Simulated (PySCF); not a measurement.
CLi₆, SMILES [Li][C]([Li])([Li])([Li])(->[Li])->[Li].

Coordinates come from a B3LYP-D3(BJ)/def2-TZVP optimisation.

The numbers are results of PBE/def2-TZVPD run with PySCF, not measurements.

Gas-phase values at a fixed geometry.

Computed frontier levels, gap, dipole moment and polarisability:
```
Property                                                                                                           Value
---------------------------------------------------------------------------------------------  -------------------------
highest occupied level                                                                                          -2.82 eV
lowest empty level                                                                                              -1.69 eV
orbital gap                                                                                                      1.13 eV
dipole moment                                                                                                     0.00 D
quadrupole, principal values (traceless, Buckingham form, about the centre of nuclear charge)       0.00, 0.00, 0.00 D·Å
mean static polarisability                                                                        537.4 bohr³ (79.64 Å³)
polarisability, principal values                                                               537.4, 537.4, 537.4 bohr³
```
